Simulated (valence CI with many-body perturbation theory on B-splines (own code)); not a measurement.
## Es26+: magnetic and hyperfine properties of the levels

Method: valence CI with perturbative core correlation (CI+MBPT): five valence electrons over a frozen Dirac-Fock core [Xe] 4f14, a basis of 7 s, 7 p, 8 d, 6 f, 4 g, 1 h functions for each j, with the one-electron correlation potential Σ1, the two-electron term Σ2, the three-electron term Σ3, Breit, model QED; selected CI, second order for the rest, scaled by the run's own slope (own B-spline code, finite nucleus).

No measured spectrum was set against this ion. As an estimate, large intervals hold to a few tenths of a per cent, small ones and those within an open d or f shell to about a per cent. Among the levels kept, up to 460 cm⁻¹ of a level comes from second order outside the variational space, and about a tenth of that is noise between levels of different J, which matters for small intervals. Excitations out of the core, of the other parity, are not computed and may begin above about 94.8 eV (a cautious bound); beyond it only levels of the ground parity were kept, without lifetimes.

A/g_I is the dipole constant over the nuclear g factor μ/I (μ in nuclear magnetons, uniformly magnetised nucleus), B/Q the quadrupole constant per barn. Both hold the static response of the core; the bare values leave it out. Large factors of s and p1/2 electrons are usually good to 5 to 10 %; those of open d and f shells near neutrality can be off by tens of per cent, and small factors of p3/2, d and f electrons come from cancelling terms and can be off by a factor of two or in sign, in half-filled shells by more. B is blank for J = 1/2, where it vanishes, and for nearly pure S terms. Energies count from the lowest level.

Levels are named by their leading jj configuration (3d3/2^4 stands for four electrons in 3d with j = 3/2), which in mixed levels can hold well under half, so a name can repeat and another be missing. Letters in brackets count levels of one name in rising energy.

```
                       Level  E (cm⁻¹)      g  A/g_I (MHz)  A/g_I bare  B/Q (MHz/b)  B/Q bare
       (5d3/2^4 5d5/2) J=5/2         0  1.293         3830        6130        13400     11800
 (5d3/2^3 5d5/2^2) J=5/2 [a]    110890  1.345         1050        3370         4660      4010
 (5d3/2^3 5d5/2^2) J=7/2 [a]    135080  1.173         5930        7220        17100     15600
 (5d3/2^3 5d5/2^2) J=3/2 [a]    137970  1.160         7990        9580        12800     11700
    (5d3/2^3 5d5/2^2) J=11/2    141080  1.108         8630        9720        -2350     -2590
     (5d3/2^3 5d5/2^2) J=9/2    149300  1.140         7380        8590        15800     14300
 (5d3/2^3 5d5/2^2) J=5/2 [b]    155480  1.132         7820        9030         -803      -626
     (5d3/2^3 5d5/2^2) J=1/2    161660  1.772       -10300       -5290                       
 (5d3/2^3 5d5/2^2) J=7/2 [b]    164560  1.072         9870       10800       -18600    -17000
 (5d3/2^3 5d5/2^2) J=3/2 [b]    197480  0.797        17900       17200       -17000    -15500
 (5d3/2^2 5d5/2^3) J=5/2 [a]    244650  1.318          518        2410          828       752
 (5d3/2^2 5d5/2^3) J=7/2 [a]    261980  1.217         4680        6230         -603      -553
    (5d3/2^2 5d5/2^3) J=11/2    266050  1.096         8550        9460          221       215
 (5d3/2^2 5d5/2^3) J=9/2 [a]    268640  1.149         6910        8110        -1650     -1510
 (5d3/2^2 5d5/2^3) J=1/2 [a]    274470  0.471        29900       27900                       
    (5d3/2^2 5d5/2^3) J=13/2    278840  1.075         9390       10200        -28.0     -9.03
 (5d3/2^2 5d5/2^3) J=3/2 [a]    279830  1.174         6500        7920         99.8      34.1
 (5d3/2^2 5d5/2^3) J=5/2 [b]    281370  1.020        11000       11600        -1800     -1570
 (5d3/2^2 5d5/2^3) J=9/2 [b]    294770  1.111         8180        9200          528       493
 (5d3/2^2 5d5/2^3) J=7/2 [b]    297990  0.990        12200       12600         -558      -470
 (5d3/2^2 5d5/2^3) J=5/2 [c]    300260  1.055         9920       10600         1470      1270
 (5d3/2^2 5d5/2^3) J=3/2 [b]    301710  0.864        16000       15700         1320      1260
 (5d3/2^2 5d5/2^3) J=1/2 [b]    312890  1.766       -12000       -7390                       
 (5d3/2^2 5d5/2^3) J=7/2 [c]    315260  1.039        10700       11400          410       349
 (5d3/2^2 5d5/2^3) J=9/2 [c]    331680  1.107         8310        9300         4600      4300
 (5d3/2^2 5d5/2^3) J=3/2 [c]    357970  1.189         5800        7260        -3710     -3410
 (5d3/2^2 5d5/2^3) J=5/2 [d]    366400  1.193         5720        7220         3290      3090
   (5d3/2 5d5/2^4) J=5/2 [a]    399850  1.237         2720        4100        -5510     -4830
   (5d3/2 5d5/2^4) J=7/2 [a]    417970  1.190         5600        7020       -18900    -17200
   (5d3/2 5d5/2^4) J=3/2 [a]    422830  1.002        10300       10500       -13400    -12200
      (5d3/2 5d5/2^4) J=11/2    424320  1.077         9100        9900         2130      2400
       (5d3/2 5d5/2^4) J=9/2    435640  1.119         7710        8720       -19200    -17400
   (5d3/2 5d5/2^4) J=5/2 [b]    444140  1.114         7920        8910         2780      2500
   (5d3/2 5d5/2^4) J=7/2 [b]    449950  1.018        10800       11300        21200     19300
       (5d3/2 5d5/2^4) J=1/2    462400  1.318        -4180       -3310                       
   (5d3/2 5d5/2^4) J=3/2 [b]    495390  0.863        17100       16900        19900     18200
             (5d5/2^5) J=5/2    571590  1.159         5790        6880       -18400    -16500
          (5d3/2^4 6s) J=1/2   1280200  2.188       728000      689000                       
(5d3/2^3 5d5/2 6s) J=3/2 [a]   1396600  1.729       228000      217000         4340      3810
    (5d3/2^3 5d5/2 6s) J=1/2   1409500  1.249      -238000     -223000
```

The run behind this took 39 min on one thread of Arm Neoverse N1. The host was shared, so the time is rough.
